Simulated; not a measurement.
Al4+, 9 electrons, occupied as [He] 2s2 2p5. All-electron calculation, Dirac Kohn-Sham, PBE, spin-unpolarised, spherical densities, point nucleus; open shells fill j = l - 1/2 first. Program: a radial shooting solver on a logarithmic mesh with Libxc functionals.

Normalised radial functions P(r) = r R(r) (large component), r in bohr:

```
   r/bohr * 2s1/2, o 2p3/2 (the largest magnitude, 1.33, reaches the edge; | marks zero, & curves that meet)
 0.006326                             o  *
 0.007726                             o  *
 0.009437                             o   *
  0.01153                             o    *
  0.01408                             o     *
   0.0172                             o      *
    0.021                             |o      *
  0.02565                             |o       *
  0.03133                             |o        *
  0.03827                             | o        *
  0.04674                             | o         *
  0.05709                             |  o         *
  0.06973                             |    o      *
  0.08517                             |     o    *
    0.104                             |       o*
   0.1271                             |     *    o
   0.1552                             | *           o
   0.1895                         *   |                o
   0.2315                  *          |                   o
   0.2828            *                |                      o
   0.3454      *                      |                        o
   0.4218   *                         |                         o
   0.5152  *                          |                        o
   0.6293    *                        |                     o
   0.7686         *                   |                 o
   0.9388               *             |            o
    1.147                    *        |        o
    1.401                        *    |    o
    1.711                           * | o
    2.089                            *|o
```

2s1/2: eigenvalue -176.29 eV, 1 radial node at r = 0.164 bohr, <r> = 0.604 bohr, 90 % of the charge inside 0.947 bohr. 2p3/2: eigenvalue -138.49 eV, 0 radial nodes, <r> = 0.567 bohr, 90 % of the charge inside 0.946 bohr.

The run behind this needed 0.04 s on one thread (processor not recorded).
